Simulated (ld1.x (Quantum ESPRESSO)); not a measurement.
## Building the PAW potential for terbium (Tb) (LDA (PZ), scalar-relativistic).

The input file (ld1.x (Quantum ESPRESSO) 7.5):

```
&input
   title='Tb', zed=65., rel=1, dft='PZ', iswitch=3,
   config='[Xe] 4f9 5d0 6s1.5 6p0.5',
   nld=4, rlderiv=3.90, eminld=-6.0, emaxld=5.0, deld=0.02
 /
 &inputp
   pseudotype=3, lpaw=.true., tm=.true., lloc=-1, rcloc=3.45,
   nlcc=.true., new_core_ps=.true., rcore=0.50,
   which_augfun='PSQ', rmatch_augfun=0.55,
   file_pseudopw='Tb.UPF', file_wfcaegen='ae.wfc', file_wfcncgen='nc.wfc', file_beta='beta', file_chi='chi', file_wfcusgen='us.wfc'
 /
8
5S  1  0   2.00   0.00  1.70  1.95  0.0
6S  2  0   1.50   0.00  1.70  1.95  0.0
5P  2  1   6.00   0.00  2.05  2.35  0.0
6P  3  1   0.50   0.00  2.05  2.35  0.0
5D  3  2   0.00   0.00  3.40  3.60  0.0
5D  3  2   0.00   0.35  3.40  3.60  0.0
4F  4  3   9.00   0.00  0.50  0.65  0.0
4F  4  3   0.00   0.05  0.50  0.65  0.0
 &test
   configts(1)='4f9 5s2 5p6 5d0 6s1.5 6p0.5'
 /
```

Command:

```bash
ld1.x < Tb.in > Tb.out
```

Output (shortened: banner, matrices, multipoles, cross overlaps and the repeated all-electron block are left out):

```
[... start of the log left out ...]
     s(4F/4F) =  1.000000  <r> =   0.9073  <r2> =    1.1511  r(max) =   0.5561
     s(5D/5D) =  1.000000  <r> =   3.2276  <r2> =   13.1899  r(max) =   2.1183
     s(6S/6S) =  1.000000  <r> =   4.0510  <r2> =   18.6975  r(max) =   3.4063
     s(6P/6P) =  1.000000  <r> =   5.7683  <r2> =   38.2931  r(max) =   4.7737

     ------------------------ End of All-electron run ------------------------

     --------------------- Generating PAW atomic setup --------------------

      Generating local potential from pseudized AE potential:
      Matching radius rcloc =   3.4500

      Local pseudo, rcloc= 3.492 Estimated cut-off energy=     1.97 Ry

      Computing core charge for nlcc:

       r > 0.50 : true rho core
      Core charge pseudized with two Bessel functions
      Integrated core pseudo-charge :  21.02
      Wfc-us  5S rcutus= 1.965  Estimated cut-off energy=    13.94 Ry
      Wfc-us  6S rcutus= 1.965  Estimated cut-off energy=    27.36 Ry
      Wfc-us  5P rcutus= 2.341  Estimated cut-off energy=    15.37 Ry
      Wfc-us  6P rcutus= 2.341  Estimated cut-off energy=    27.84 Ry
      Wfc-us  5D rcutus= 3.581  Estimated cut-off energy=     8.95 Ry
      Wfc-us  5D rcutus= 3.581  Estimated cut-off energy=    14.73 Ry
      Wfc-us  4F rcutus= 0.654  Estimated cut-off energy=   358.83 Ry
      Wfc-us  4F rcutus= 0.654  Estimated cut-off energy=   359.74 Ry

     Required augmentation: PSQ   radius:    0.550000

 %%%%%%%%%%%%%%%%%%%%%%%%%%%%%%%%%%%%%%%%%%%%%%%%%%%%%%%%%%%%%%%%%%%%%%%%%%%%%%
     Error in routine find_q (1):
     too many iterations
 %%%%%%%%%%%%%%%%%%%%%%%%%%%%%%%%%%%%%%%%%%%%%%%%%%%%%%%%%%%%%%%%%%%%%%%%%%%%%%

     stopping ...
```

The run stopped because no Bessel wave vectors were found for the pseudised augmentation function at its matching radius.

The run took about 0.18 s on one core of a shared server CPU.
